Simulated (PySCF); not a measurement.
These 2 structures share the formula C4H14GeOSi. The calculation used PBE0-D3(BJ)/def2-SVP geometry optimisation, gas phase in PySCF. One conformer each; no zero-point energy, no entropy. No frequencies were run at this level. Point groups hold within 0.08 Å.

Task: Rank from lowest to highest electronic energy at this level (kcal/mol).
A. `[GeH2]([CH3])[O][Si](C)(C)C` (GeH2Me(OSiMe3))
B. `[CH3:1][C:2]([CH3:3])([CH3:4])[SiH2:5][O:6][GeH3:7]` with C2–Si5–O6–Ge7 -84°

Result: A (0.0), B (29.9).

```json
{"SMILES": "[H][Ge]([H])([CH3])[O][Si](C)(C)C", "E (Eh)": "-2601.50331", "E rel (kcal/mol)": "0.0", "dipole (D)": "0.65", "point group": "C1", "A, B, C (MHz)": "2559, 718.0, 691.2"}
{"SMILES": "CC(C)(C)[SiH2][O][GeH3]", "E (Eh)": "-2601.45571", "E rel (kcal/mol)": "29.9", "dipole (D)": "1.20", "point group": "C1", "A, B, C (MHz)": "2947, 643.4, 612.9"}
```

Cost: of two timed runs behind this (PBE0-D3(BJ)/def2-SVP geometry optimisation; inputs of 21 atoms), the shorter needed 2.6 min of wall time and the longer 6.8 min, on 1 to 2 threads of Intel Xeon at 2.6 GHz (where recorded). Some hosts were shared with other jobs.
